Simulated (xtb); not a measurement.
Here is a job for xtb.
```
$ xtb mol.xyz --gfn 2 --chrg -1 --uhf 0 --json

# file mol.xyz
11

C      1.94992497     0.12508744     0.17086557
N      0.61912126    -0.05539129     0.57973549
C     -0.48555489    -0.01749503    -0.11971086
C     -1.77260668    -0.24873448     0.61384583
O     -0.39588964     0.20469054    -1.33445799
H      2.12504463     1.12465054    -0.24197098
H      2.55930344     0.02011811     1.07335098
H      2.27051039    -0.63986252    -0.54495631
H     -2.28928377    -1.09871150     0.17332625
H     -2.41003435     0.62605013     0.50376354
H     -1.57285235    -0.43517756     1.66399865
```

**Question.** Give the total energy at the level GFN2-xTB (xtb 6.7.1).

**Answer.** -16.6485 Eh

**Question.** Give the HOMO-LUMO gap at the level GFN2-xTB.

**Answer.** 4.43 eV

**Question.** What partial charges in atom order does GFN2-xTB give?

**Answer.** C1 0.06, N2 -0.48, C3 0.26, C4 -0.11, O5 -0.64, H6 -0.03, H7 -0.03, H8 -0.03, H9 0.00, H10 0.00, H11 0.01
